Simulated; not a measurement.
Reaction (ligand exchange at a B–C bond): `BCB(B)F` + `[SiH3][SiH2][SeH]` → `B[Se][SiH2][SiH3]` + `BB(C)F`

Isolated molecules relaxed with PBE0-D4/def2-TZVP; ΔE leaves out vibrations. CBS: MP2 limit from def2 TZ/QZ plus the TZ coupled-cluster correction, frozen cores. For Se outer-core shells are correlated without core-valence functions, which leaves a few kJ/mol of doubt a bond. Scalar relativity is left out up to krypton. Each species was taken in one conformer, which may not be the lowest.

`BCB(B)F`:

Cartesian coordinates in Å:
```
B 0.955 -1.449 0.466
C 0.723 0.068 0.661
B -0.023 0.619 -0.620
B -1.664 0.970 -0.608
F 0.710 0.800 -1.721
H 0.178 -2.247 0.905
H 1.888 -1.843 -0.171
H 1.675 0.613 0.678
H 0.126 0.288 1.551
H -2.488 0.127 -0.830
H -2.079 2.053 -0.311
```

`[SiH3][SiH2][SeH]`:

Cartesian coordinates in Å:
```
Si 0.246 1.168 -0.716
Si -0.640 -0.865 0.021
Se 0.853 -1.904 1.408
H -0.726 1.905 -1.569
H 1.489 0.917 -1.490
H 0.573 2.005 0.470
H -1.954 -0.670 0.690
H -0.817 -1.823 -1.101
H 0.976 -0.733 2.287
```

`B[Se][SiH2][SiH3]`:

Cartesian coordinates in Å:
```
B 1.623 -0.890 1.486
Se 1.328 0.989 1.348
Si 0.349 1.007 -0.738
Si -1.717 -0.076 -0.620
H 1.306 -1.629 0.606
H 2.139 -1.275 2.488
H 0.185 2.438 -1.109
H 1.270 0.362 -1.710
H -1.517 -1.464 -0.127
H -2.591 0.659 0.332
H -2.375 -0.121 -1.954
```

`BB(C)F`:

Cartesian coordinates in Å:
```
B -1.477 0.603 -0.291
B 0.191 0.541 -0.099
C 0.978 -0.766 0.258
F 0.918 1.658 -0.243
H -1.999 0.407 -1.353
H -2.218 0.780 0.634
H 0.381 -1.679 0.249
H 1.399 -0.651 1.265
H 1.828 -0.893 -0.420
```

| species | MP2/def2-SVP energy (Eh) |
| --- | --- |
| `BCB(B)F` | -215.26449 |
| `[SiH3][SiH2][SeH]` | -2981.18108 |
| `B[Se][SiH2][SiH3]` | -3006.51864 |
| `BB(C)F` | -189.95579 |

(1) Work out ΔE.

(2) What do rigid-rotor, harmonic-oscillator terms from PBE0-D4/def2-TZVP frequencies (298.15 K, 1 bar) make of the CCSD(T)/CBS value? (An estimate is asked.)

Largest T1 diagnostic among the species: 0.014.

Answers

(1) ΔE = (-3006.51864) + (-189.95579) − (-215.26449) − (-2981.18108) = -0.02886 Eh = -75.8 kJ/mol. CCSD(T)/CBS gives -75.9 kJ/mol.

(2) Computed: ΔZPE = +6.8 kJ/mol, ΔH = -69.2 kJ/mol, ΔS = 0 J/(mol·K), ΔG = -69.4 kJ/mol. Modes under 50 cm⁻¹ make the entropy rough.

In def2-TZVPP, CCSD(T) changes the Hartree–Fock value by −10.1 kJ/mol (the triples alone add −2.7 kJ/mol) and MP2 changes it by −13.2 kJ/mol. Leaving LDA and LC-ωPBE aside and taking each functional with its dispersion term where it has one, the values, not all of them listed here, spread over 6.1 kJ/mol, from PBE-D4 to CAM-B3LYP-D4.

Wall times of runs on species here (9 to 11 atoms): PBE-D4/def2-TZVPP single point (4 runs), 1.7 to 3.8 s each; PBE0-D4/def2-TZVPP single point (4 runs), 2 to 4.7 s each; CAM-B3LYP-D4/def2-TZVPP single point (4 runs), 2.3 to 5.5 s each; CCSD(T)/def2-SVP single point (4 runs), 2.3 to 7 s each; PBE0-D4/def2-TZVP relaxation (4 runs), 14 to 91 s each; PBE0-D4/def2-TZVP vibrational analysis (4 runs), 75 s to 3.6 min each. They ran on 2 to 4 threads of various AMD EPYC, Arm Neoverse and Intel Xeon processors. The hosts were shared, and the program was a development build.
